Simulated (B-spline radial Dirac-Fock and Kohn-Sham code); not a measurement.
X-ray emission lines of Md⁷⁰⁺

System: mendelevium as Md⁷⁰⁺, configuration [Ar] 3d10 4s2 4p1.

The run's input, task.json:

```json
{"items": [{
  "Z": 101,
  "q": 70,
  "cfg": [[1, 0, 2], [2, 0, 2], [2, 1, 6], [3, 0, 2], [3, 1, 6], [3, 2, 10], [4, 0, 2], [4, 1, 1]],
  "A": 258,
  "rrms": 5.8921,
  "do": ["binding"]
}]}
```

Run with: `python xray_run.py task.json out`

The computed values come from a radial finite-basis atomic code: Dirac-Fock energy differences between relaxed states, corrected for Breit and QED terms. A line energy is the difference of two single-hole energies; the list is a selection of electric-dipole transitions between resolved j subshells. Electron correlation is not included.

```
 line  energy (keV)  wavelength (Å)
 K-M3       140.372        0.088325
 K-M2       138.853        0.089292
 K-L3       124.277        0.099765
 K-L2       118.164         0.10493
L2-N1        26.335         0.47080
L1-M3        23.147         0.53564
L2-M4        22.811         0.54353
L1-M2        21.628         0.57327
L2-M1        20.274         0.61155
L3-N1        20.222         0.61312
L3-M5        16.990         0.72977
L3-M4        16.698         0.74251
```
